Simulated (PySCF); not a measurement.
Values are calculated unless marked as measured or tabulated.
SiGe2H7O2

SiGe2H7O2 is a small molecule (built as: Ge site whose three back bonds go to OSiH3, GeH3, OH), neutral, doublet. The structure, one conformer, was relaxed in the gas phase by PBE0-D3(BJ)/def2-SVP. No frequency run checks that it is a minimum.

SMILES: [OH][Ge]([GeH3])[O][SiH3]

```xyz
12

Ge   -1.025   -0.436   -0.100
O     0.172    0.863    0.222
Si    0.484    2.442   -0.164
Ge   -0.129   -2.412    1.097
O    -0.847   -0.809   -1.842
H    -0.534    3.360    0.435
H     1.835    2.806    0.349
H     0.463    2.636   -1.652
H     1.299   -2.707    0.603
H    -1.048   -3.615    0.827
H    -0.118   -2.091    2.601
H    -0.515   -0.064   -2.359
```
Atoms count from 1 in this order.

EPR values by unrestricted B3LYP, IGLO-III on O Si, def2-TZVP-core on Ge, pcH-1 on H (-core: s and p functions uncontracted, three tight s functions added).

(1) Predict g and the largest hyperfine couplings. Where does the spin sit?

(2) How do the isotropic couplings move with BHandHLYP?

Results:

(1) g = 1.9926, 2.0038, 2.0051. The spin sits on Ge1 (61 %, bonded to 1 Ge + 2 O) by Mulliken populations.
```csv
atom,isotope,isotropic (MHz),"dipolar, principal values (MHz)"
Ge1,73Ge,-250.3,"-45.7, 21.9, 23.8"
Ge4,73Ge,-91.1,"-22.7, 10.9, 11.8"
H9,1H,62.6,"-3.3, 0.7, 2.5"
O5,17O,-17.4,"-38.2, 18.7, 19.6"
O2,17O,-13.5,"-28.9, 14.4, 14.5"
H12,1H,-8.9,"-9.5, -3.3, 12.8"
```

(2) Ge1 -250.3 to -266.0 MHz, Ge4 -91.1 to -89.4 MHz, H9 62.6 to 62.2 MHz, O5 -17.4 to -22.5 MHz.

Hyperfine couplings lack scalar relativity, which matters from Cu on.

The 2 runs behind this took 7.2 min in all, one thread each of Intel Xeon 6975P-C on a shared host, launched as `OMP_NUM_THREADS=1 python cluster_run.py task.json out`.
